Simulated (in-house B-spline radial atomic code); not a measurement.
Successive ionisation energies of livermorium; each step leads to the configuration of the next row (after the last: [Kr] 4d3). Dirac energy differences include first-order Breit, QED and recoil terms. NIST's values go from ground level to ground level; the uncertainty of those that are theory runs from under 0.1 % in few-electron ions to several per cent in heavy many-electron ones. Computed with a B-spline radial code for spherical atoms: Dirac-Hartree-Fock, average of the configuration, finite nuclei.

For ions that NIST doesn't list, the configuration is carried over from the isoelectronic series.

| ion | configuration | ionisation energy (eV) | highest orbital | largest mean radius (bohr) |
| --- | --- | --- | --- | --- |
| Lv67+ | [Kr] 4d10 4f3 | 4619.7 | 4f7/2 | 0.23799 |
| Lv68+ | [Kr] 4d10 4f2 | ? | ? | ? |
| Lv69+ | [Kr] 4d10 4f1 | 4838.2 | 4f7/2 | 0.23618 |
| Lv70+ | [Kr] 4d10 | ? | ? | ? |
| Lv71+ | [Kr] 4d9 | 5559.5 | 4d5/2 | 0.23451 |
| Lv72+ | [Kr] 4d8 | ? | ? | ? |
| Lv73+ | [Kr] 4d7 | 5762.8 | 4d5/2 | 0.233 |
| Lv74+ | [Kr] 4d6 | 5865.4 | 4d5/2 | 0.23225 |
| Lv75+ | [Kr] 4d5 | 5968.6 | 4d5/2 | 0.2315 |
| Lv76+ | [Kr] 4d4 | 6072.5 | 4d5/2 | 0.23075 |

Problem. Fill in the row of Lv68+.

Solution. ionisation energy (eV): 4728.5; highest orbital: 4f7/2; largest mean radius (bohr): 0.23709.

Problem. Fill in the row of Lv70+.

Solution. ionisation energy (eV): 5458.8; highest orbital: 4d5/2; largest mean radius (bohr): 0.23528.

Problem. Fill in the row of Lv72+.

Solution. ionisation energy (eV): 5660.8; highest orbital: 4d5/2; largest mean radius (bohr): 0.23375.

Timing: 11 timed runs behind this needed 0.44 to 0.97 s of wall time each (median 0.69 s), on one thread (processor not recorded).
